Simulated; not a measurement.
C₃H₉O, charge +1, singlet, at a GFN2-xTB geometry; PBE/def2-SV(P).

A correct input:

Input for the program:
Input:
```yaml
crystal:
  periodic: [false, false, false]
  atoms:
    - {symbol: O, position_ang: [0.05586026, -0.68329506, 0.10783272]}
    - {symbol: C, position_ang: [-0.01267142, 0.78735284, 0.04115579]}
    - {symbol: C, position_ang: [1.38355249, -1.24026318, -0.03569941]}
    - {symbol: C, position_ang: [-1.46605047, 1.19333821, -0.02607106]}
    - {symbol: H, position_ang: [0.46194579, 1.14755225, 0.95586541]}
    - {symbol: H, position_ang: [0.54921487, 1.13949274, -0.82841198]}
    - {symbol: H, position_ang: [1.30407869, -2.32340103, 0.04514691]}
    - {symbol: H, position_ang: [1.83952611, -0.96559385, -0.98766160]}
    - {symbol: H, position_ang: [1.99255470, -0.86591714, 0.78630868]}
    - {symbol: H, position_ang: [-1.93476522, 0.85317512, -0.94730704]}
    - {symbol: H, position_ang: [-2.01811662, 0.80424113, 0.82553218]}
    - {symbol: H, position_ang: [-1.53452893, 2.27727882, -0.00067742]}
    - {symbol: H, position_ang: [-0.53577495, -1.04303488, -0.58776898]}
basis:
  gaussian:
    orbitals: def2-SV_P_.json
hamiltonian:
  xc: pbe
total_charge: 1
```
The basis file holds def2-SV(P) in the JSON format of the Basis Set Exchange.

It converges to -194.22735 Eh.

Edit:
```diff
 total_charge: 1
+scf: {max_iter: 200}
```

**Question.** Predict the outcome of the edited job.

**Answer.** A plane-wave key was typed in a Gaussian-basis run. The program stops before any SCF cycle: `Error: invalid value for 'basis.gaussian': such a run doesn't read scf.max_iter; remove what it names`.

Edit:
Input:
```diff
   atoms:
-    - {symbol: O, position_ang: [0.05586026, -0.68329506, 0.10783272]}
-    - {symbol: C, position_ang: [-0.01267142, 0.78735284, 0.04115579]}
-    - {symbol: C, position_ang: [1.38355249, -1.24026318, -0.03569941]}
-    - {symbol: C, position_ang: [-1.46605047, 1.19333821, -0.02607106]}
-    - {symbol: H, position_ang: [0.46194579, 1.14755225, 0.95586541]}
-    - {symbol: H, position_ang: [0.54921487, 1.13949274, -0.82841198]}
-    - {symbol: H, position_ang: [1.30407869, -2.32340103, 0.04514691]}
-    - {symbol: H, position_ang: [1.83952611, -0.96559385, -0.98766160]}
-    - {symbol: H, position_ang: [1.99255470, -0.86591714, 0.78630868]}
-    - {symbol: H, position_ang: [-1.93476522, 0.85317512, -0.94730704]}
-    - {symbol: H, position_ang: [-2.01811662, 0.80424113, 0.82553218]}
-    - {symbol: H, position_ang: [-1.53452893, 2.27727882, -0.00067742]}
-    - {symbol: H, position_ang: [-0.53577495, -1.04303488, -0.58776898]}
+    - {symbol: O, position_ang: [0.10556059, -1.29124053, 0.20377431]}
+    - {symbol: C, position_ang: [-0.02394551, 1.48788123, 0.07777317]}
+    - {symbol: C, position_ang: [2.61453529, -2.34375773, -0.06746211]}
+    - {symbol: C, position_ang: [-2.77043387, 2.25508239, -0.04926716]}
+    - {symbol: H, position_ang: [0.87295103, 2.16855947, 1.80632384]}
+    - {symbol: H, position_ang: [1.03786569, 2.15332920, -1.56547176]}
+    - {symbol: H, position_ang: [2.46435157, -4.39059162, 0.08531530]}
+    - {symbol: H, position_ang: [3.47620055, -1.82470792, -1.86640993]}
+    - {symbol: H, position_ang: [3.76538267, -1.63634624, 1.48590805]}
+    - {symbol: H, position_ang: [-3.65617638, 1.61226731, -1.79015086]}
+    - {symbol: H, position_ang: [-3.81368770, 1.51979547, 1.56002973]}
+    - {symbol: H, position_ang: [-2.89983941, 4.30343328, -0.00128014]}
+    - {symbol: H, position_ang: [-1.01246792, -1.97105026, -1.11072240]}
 basis:
```

**Question.** What does the program do after this edit?

**Answer.** Coordinates in bohr were typed under position_ang. The run ends without an error, but with the wrong result: -192.70388 Eh against -194.22735 Eh for the correct input (956.0 kcal/mol).

Edit:
```diff
   xc: pbe
-total_charge: 1
+total_charge: 1.5
```

**Question.** Predict the outcome of the edited job.

**Answer.** The charge isn't a whole number. The program stops before any SCF cycle: `Error: invalid value for 'total_charge': a molecule in open space takes a whole number`.

Edit:
```diff
   atoms:
-    - {symbol: O, position_ang: [0.05586026, -0.68329506, 0.10783272]}
+    - {symbol: O, position: [0.05586026, -0.68329506, 0.10783272]}
```

**Question.** What does the program do after this edit?

**Answer.** position was typed without its unit. The program stops before any SCF cycle: `Error: invalid value for 'crystal.atoms': an atom of a molecule in open space has symbol and position_ang alone`.

Edit:
Input:
```diff
   gaussian:
-    orbitals: def2-SV_P_.json
+    orbital: def2-SV_P_.json
 hamiltonian:
```

**Question.** What does the program do after this edit?

**Answer.** A key is misspelt. The program stops before any SCF cycle: `Error: YAML parse error: error: line 19 column 5: unknown field 'orbital', expected one of orbitals, fitting, final_grid, nuclear_model, ghost_atoms, point_charges, symmetry_tolerance_ang, pivot_positions_ang, initial_orbitals, maximum_overlap, occupation`.
